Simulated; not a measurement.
Born–Oppenheimer molecular dynamics of AlBGaH7Si (11 atoms, charge 0, multiplicity 1). It starts at the highest image of a converged band. Of that band: The profile has 2 maxima (images 1, 4) with wells between them (image 2): this band takes more than one step, which may be the mechanism or a detour left from its start path. A vibrational analysis at the climbing image gives one clearly imaginary mode, 589i cm⁻¹: a first-order saddle point.

These are results of RKS PBE-D4/def2-SVP, not measurements.

- ensemble: NVE (velocity Verlet)
- time step: 0.5 fs
- steps asked: 200
- starting velocities drawn for: 300 K
- seed: 7332

Frames 1 fs apart, positions in Å, forces in eV/Å.

Velocities at 70.0 fs (Å/ps):

```
B -2.32 5.93 -3.92
Si 3.55 3.43 6.96
Ga 1.12 -0.69 -3.90
Al -4.09 0.56 0.80
H -12.77 -47.18 38.93
H -52.70 -9.64 -0.21
H 18.06 -3.90 -6.19
H 19.83 -35.19 26.17
H 9.14 -8.03 37.32
H -19.74 -11.35 0.65
H -3.40 -10.73 0.09
```

```xyz
11
Properties=species:S:1:pos:R:3:forces:R:3 time_fs=70.0 energy_less_start_eV=-0.483 T=715
B -1.499 0.276 -0.062 0.40 -0.09 0.00
Si -0.406 -0.393 -1.576 0.62 -0.03 0.38
Ga 1.827 -0.163 -0.556 -0.31 0.38 -0.02
Al 0.559 -0.463 1.839 -0.15 0.45 -1.12
H -2.697 0.242 -0.240 -0.24 0.16 0.10
H -0.968 1.367 0.137 -0.06 0.30 0.15
H -1.281 -0.476 0.937 0.24 -0.17 0.31
H -0.957 -1.264 -2.683 -0.02 -0.20 -0.08
H 3.015 0.788 -1.137 -0.26 -0.35 0.18
H 0.297 -1.899 2.401 -0.08 -0.41 0.15
H 0.826 0.877 2.682 -0.13 -0.04 -0.05
11
Properties=species:S:1:pos:R:3:forces:R:3 time_fs=71.0 energy_less_start_eV=-0.496 T=727
B -1.502 0.282 -0.066 -0.09 -0.71 0.09
Si -0.402 -0.389 -1.569 0.63 -0.07 0.25
Ga 1.828 -0.164 -0.560 -0.40 0.31 0.07
Al 0.555 -0.463 1.840 -0.24 0.11 -1.12
H -2.711 0.196 -0.200 -0.06 0.16 0.04
H -1.021 1.359 0.138 0.18 0.89 0.27
H -1.262 -0.480 0.933 0.25 -0.10 0.24
H -0.937 -1.300 -2.658 0.01 -0.18 -0.02
H 3.023 0.779 -1.099 -0.16 -0.27 0.10
H 0.277 -1.912 2.402 -0.02 -0.21 0.08
H 0.822 0.867 2.682 -0.11 0.07 0.00
11
Properties=species:S:1:pos:R:3:forces:R:3 time_fs=72.0 energy_less_start_eV=-0.492 T=723
B -1.504 0.287 -0.070 -0.54 -1.23 0.22
Si -0.398 -0.386 -1.562 0.63 -0.14 0.10
Ga 1.829 -0.164 -0.564 -0.51 0.21 0.16
Al 0.551 -0.462 1.840 -0.33 -0.24 -1.12
H -2.725 0.151 -0.161 0.19 0.18 -0.02
H -1.072 1.360 0.141 0.34 1.33 0.36
H -1.240 -0.486 0.930 0.24 0.00 0.15
H -0.917 -1.338 -2.632 0.04 -0.12 0.08
H 3.029 0.766 -1.060 -0.03 -0.17 0.02
H 0.257 -1.927 2.404 0.04 0.00 0.00
H 0.817 0.856 2.681 -0.08 0.18 0.04
11
Properties=species:S:1:pos:R:3:forces:R:3 time_fs=73.0 energy_less_start_eV=-0.489 T=721
B -1.507 0.291 -0.074 -0.83 -1.44 0.43
Si -0.394 -0.382 -1.555 0.63 -0.22 -0.06
Ga 1.830 -0.165 -0.568 -0.64 0.11 0.25
Al 0.546 -0.461 1.840 -0.40 -0.54 -1.10
H -2.738 0.108 -0.121 0.43 0.22 -0.09
H -1.120 1.374 0.148 0.36 1.42 0.38
H -1.216 -0.491 0.929 0.21 0.10 0.06
H -0.897 -1.377 -2.605 0.08 -0.04 0.18
H 3.035 0.753 -1.020 0.11 -0.06 -0.06
H 0.237 -1.942 2.406 0.10 0.19 -0.07
H 0.811 0.848 2.682 -0.05 0.27 0.08
11
Properties=species:S:1:pos:R:3:forces:R:3 time_fs=74.0 energy_less_start_eV=-0.496 T=726
B -1.510 0.294 -0.077 -0.92 -1.23 0.71
Si -0.390 -0.379 -1.548 0.63 -0.31 -0.20
Ga 1.831 -0.166 -0.572 -0.76 0.02 0.32
Al 0.542 -0.461 1.839 -0.46 -0.78 -1.07
H -2.746 0.067 -0.082 0.61 0.25 -0.17
H -1.164 1.401 0.158 0.25 1.08 0.30
H -1.190 -0.496 0.929 0.15 0.21 -0.02
H -0.876 -1.416 -2.577 0.12 0.05 0.28
H 3.043 0.738 -0.982 0.26 0.04 -0.13
H 0.218 -1.955 2.408 0.16 0.35 -0.13
H 0.805 0.842 2.683 -0.03 0.32 0.11
11
Properties=species:S:1:pos:R:3:forces:R:3 time_fs=75.0 energy_less_start_eV=-0.502 T=731
B -1.514 0.296 -0.079 -0.88 -0.74 1.03
Si -0.385 -0.376 -1.541 0.63 -0.39 -0.31
Ga 1.832 -0.166 -0.576 -0.85 -0.04 0.37
Al 0.537 -0.461 1.839 -0.49 -0.92 -1.03
H -2.749 0.028 -0.045 0.71 0.28 -0.25
H -1.206 1.438 0.171 0.09 0.45 0.16
H -1.163 -0.499 0.928 0.08 0.30 -0.09
H -0.854 -1.455 -2.546 0.14 0.14 0.36
H 3.053 0.724 -0.944 0.37 0.12 -0.18
H 0.201 -1.965 2.408 0.20 0.46 -0.17
H 0.798 0.839 2.685 -0.01 0.34 0.11
11
Properties=species:S:1:pos:R:3:forces:R:3 time_fs=76.0 energy_less_start_eV=-0.494 T=725
B -1.519 0.297 -0.081 -0.75 -0.15 1.34
Si -0.381 -0.373 -1.534 0.63 -0.45 -0.39
Ga 1.833 -0.167 -0.579 -0.88 -0.06 0.41
Al 0.532 -0.461 1.837 -0.49 -0.96 -0.97
H -2.745 -0.008 -0.010 0.72 0.29 -0.32
H -1.247 1.479 0.185 -0.03 -0.24 -0.01
H -1.135 -0.498 0.927 -0.01 0.38 -0.15
H -0.831 -1.492 -2.512 0.15 0.21 0.41
H 3.066 0.711 -0.909 0.43 0.15 -0.20
H 0.185 -1.971 2.406 0.24 0.52 -0.19
H 0.791 0.840 2.688 0.00 0.31 0.08
11
Properties=species:S:1:pos:R:3:forces:R:3 time_fs=77.0 energy_less_start_eV=-0.474 T=708
B -1.525 0.298 -0.082 -0.58 0.37 1.58
Si -0.376 -0.370 -1.527 0.62 -0.48 -0.42
Ga 1.833 -0.167 -0.583 -0.84 -0.03 0.42
Al 0.528 -0.462 1.835 -0.47 -0.91 -0.90
H -2.734 -0.041 0.021 0.62 0.28 -0.38
H -1.289 1.518 0.200 -0.08 -0.83 -0.17
H -1.107 -0.495 0.924 -0.10 0.43 -0.18
H -0.806 -1.528 -2.474 0.15 0.27 0.43
H 3.083 0.700 -0.875 0.43 0.14 -0.21
H 0.172 -1.972 2.403 0.25 0.52 -0.20
H 0.784 0.843 2.692 0.00 0.24 0.03
11
Properties=species:S:1:pos:R:3:forces:R:3 time_fs=78.0 energy_less_start_eV=-0.455 T=691
B -1.531 0.299 -0.081 -0.37 0.77 1.71
Si -0.370 -0.367 -1.520 0.61 -0.49 -0.41
Ga 1.834 -0.168 -0.587 -0.73 0.04 0.42
Al 0.522 -0.463 1.833 -0.42 -0.78 -0.82
H -2.717 -0.072 0.049 0.42 0.23 -0.42
H -1.331 1.549 0.213 -0.08 -1.23 -0.28
H -1.080 -0.487 0.919 -0.19 0.45 -0.19
H -0.779 -1.561 -2.431 0.14 0.29 0.42
H 3.104 0.690 -0.843 0.36 0.09 -0.20
H 0.162 -1.967 2.398 0.26 0.47 -0.18
H 0.778 0.848 2.696 0.01 0.15 -0.04
11
Properties=species:S:1:pos:R:3:forces:R:3 time_fs=79.0 energy_less_start_eV=-0.447 T=685
B -1.538 0.301 -0.078 -0.13 1.04 1.73
Si -0.365 -0.365 -1.514 0.59 -0.46 -0.37
Ga 1.834 -0.169 -0.590 -0.55 0.14 0.41
Al 0.517 -0.464 1.831 -0.35 -0.58 -0.75
H -2.696 -0.100 0.073 0.15 0.14 -0.44
H -1.374 1.569 0.223 -0.04 -1.44 -0.36
H -1.054 -0.474 0.913 -0.27 0.45 -0.16
H -0.752 -1.591 -2.385 0.12 0.28 0.39
H 3.129 0.680 -0.813 0.23 0.00 -0.18
H 0.153 -1.958 2.391 0.25 0.38 -0.14
H 0.771 0.855 2.699 0.00 0.05 -0.12
11
Properties=species:S:1:pos:R:3:forces:R:3 time_fs=80.0 energy_less_start_eV=-0.456 T=693
B -1.545 0.304 -0.074 0.12 1.18 1.64
Si -0.360 -0.362 -1.508 0.55 -0.40 -0.29
Ga 1.834 -0.169 -0.594 -0.34 0.25 0.39
Al 0.512 -0.465 1.829 -0.26 -0.35 -0.70
H -2.674 -0.127 0.093 -0.15 0.03 -0.44
H -1.417 1.575 0.230 0.02 -1.45 -0.38
H -1.032 -0.458 0.905 -0.33 0.41 -0.11
H -0.723 -1.619 -2.335 0.09 0.24 0.33
H 3.156 0.671 -0.785 0.07 -0.10 -0.17
H 0.147 -1.946 2.382 0.22 0.23 -0.09
H 0.764 0.863 2.702 0.00 -0.04 -0.19
11
Properties=species:S:1:pos:R:3:forces:R:3 time_fs=81.0 energy_less_start_eV=-0.479 T=712
B -1.551 0.308 -0.069 0.31 1.15 1.46
Si -0.354 -0.360 -1.501 0.51 -0.31 -0.19
Ga 1.834 -0.170 -0.597 -0.11 0.36 0.38
Al 0.506 -0.467 1.826 -0.17 -0.09 -0.67
H -2.653 -0.154 0.109 -0.42 -0.10 -0.43
H -1.460 1.567 0.233 0.09 -1.26 -0.36
H -1.012 -0.437 0.896 -0.36 0.35 -0.02
H -0.693 -1.644 -2.281 0.06 0.17 0.27
H 3.184 0.661 -0.758 -0.09 -0.19 -0.16
H 0.143 -1.931 2.373 0.18 0.05 -0.02
H 0.758 0.870 2.703 0.00 -0.13 -0.26
```

Of the whole run (100 fs, mean temperature of the second half 716 K): The conserved energy stayed within 0.09 meV per atom of its start (net change 0.041 meV per atom), so the integration is sound. The system heated up, since it started high on the potential surface and ran downhill. A run of 0.1 ps of so small a system gives no equilibrium averages. The orbitals stay closed-shell, which can raise the energy where a bond breaks towards radicals; this wasn't checked here.

Run time: 4.6 min on 2 threads of Intel(R) Xeon(R) 6975P-C (Granite Rapids) (shared host), peak memory 0.31 GiB.
